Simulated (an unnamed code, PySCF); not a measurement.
Lewis adduct: BFH2 (SMILES BF) (first 4 atoms) with H2O (SMILES O); geometry from B3LYP-D3(BJ)/def2-TZVP, rigid monomers moved along the line of their centres of mass till B1···O5 is 2.03 Å.
(charge 0, multiplicity 1):
```tsv
atom	x (Å)	y (Å)	z (Å)
B	-0.3208	0.5431	1.3224
F	-0.5859	-0.6921	0.7760
H	0.7139	1.0478	0.9814
H	-1.2811	1.2327	1.5314
O	0.1734	0.1366	3.2520
H	0.9182	-0.4808	3.2260
H	-0.5746	-0.3413	3.6377
```

Interaction energies are E(AB) − E(A) − E(B) at the monomers' geometry in the complex; basis-set methods are counterpoise corrected.

Correlated levels freeze the cores. CBS(a, b) extrapolates the correlation energy as X⁻³ and adds the Hartree–Fock energy of set b.

The values were computed with the unnamed code (Gaussian basis) for Hartree–Fock, density functionals and correlated methods; PySCF for the dispersion terms. Each number belongs to the level named beside it.

PBE/def2-TZVPPD gives -14.76 kcal/mol for the interaction energy.

Problem. Predict the shift from PBE, with its sign, for: PBE-D3(BJ)/def2-TZVPPD, r2SCAN/def2-TZVPPD, B3LYP/def2-TZVPPD, wB97M-V/def2-TZVPPD, MP2/CBS(aug-cc-pVDZ, aug-cc-pVTZ), CCSD(T)/CBS(aug-cc-pVDZ, aug-cc-pVTZ).

Solution. PBE-D3(BJ)/def2-TZVPPD -0.84; r2SCAN/def2-TZVPPD -1.58; B3LYP/def2-TZVPPD 1.81; wB97M-V/def2-TZVPPD -0.54; MP2/CBS(aug-cc-pVDZ, aug-cc-pVTZ) 0.24; CCSD(T)/CBS(aug-cc-pVDZ, aug-cc-pVTZ) 0.32 kcal/mol. 3 of 6 lie above PBE; the widest gap is to B3LYP/def2-TZVPPD.

The unnamed code is a program for electronic structure.
